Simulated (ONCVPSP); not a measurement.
**americium, ONCV: configuration errors across variants**

ONCVPSP 4.0.1 input, shortened (lines: element, Z, core and valence counts, functional; n l f; lmax; l rc ep ncon nbas qcut; lloc lpopt rc5 dvloc0; l nproj debl; icmod fcfact rcfact), revPBE, scalar-relativistic:

```
  Am 95.00   13    4  -102130      upf
    1    0    2.00
    2    0    2.00
    2    1    6.00
    3    0    2.00
    3    1    6.00
    3    2   10.00
    4    0    2.00
    4    1    6.00
    4    2   10.00
    4    3   14.00
    5    0    2.00
    5    1    6.00
    5    2   10.00
    5    3    7.00
    6    0    2.00
    6    1    6.00
    7    0    2.00
    3
    0    2.00    0.00    4    8    6.10
    1    2.30    0.00    3    6    6.80
    2    2.40    0.26    5   10    4.10
    3    1.30    0.00    3    7   10.80
    3    5    1.30    0.00
    0    2    0.90
    1    1    2.90
    2    3    1.60
    3    0    1.90
    3    2.00    1.10
```

In the d channel the program set the typed energies aside and used 0.050, 1.650, 3.250 Ha.

All-electron excitation energies from the reference (eV): (1) 5f7 6s2 6p6 7s1 6.293; (2) 5f7 6s2 6p6 7s0 18.033; (3) 5f6 6s2 6p6 6d1 7s2 2.680.

A true bound ghost makes a file unfit for plane-wave use even where its test errors are small: the radial tests pick states by their node count and pass the ghost by.

Errors AE − PS in meV (a dash: test not solved or not reliable):

```csv
change,(1),(2),(3),bound ghosts,GHOST(+) flags above zero
base,-4.5,-12,+2.1,"s, p",d
f: qcut 7.1,-4.5,-12,+41,none,"p, d"
f: qcut 8,-4.4,-12,+111,p,"s, d"
f: qcut 11.7,-4.5,-12,+5.5,"s, p",d
f: qcut 12.5,-4.5,-12,+7.4,"s, p",d
f: qcut 14.4,-4.5,-12,+10,"s, p",d
f: qcut 15.8,-4.5,-12,+9.7,"s, p",d
```

(1) Give the same row for: f: qcut 10.2.

Results:

(1) -4.5, -12, -1.8; bound ghosts: s, p; GHOST(+) flags above zero: d.

Timing: 8 timed runs behind this took 4.7 to 4.8 s of wall time each (median 4.7 s), on one thread (processor not recorded).
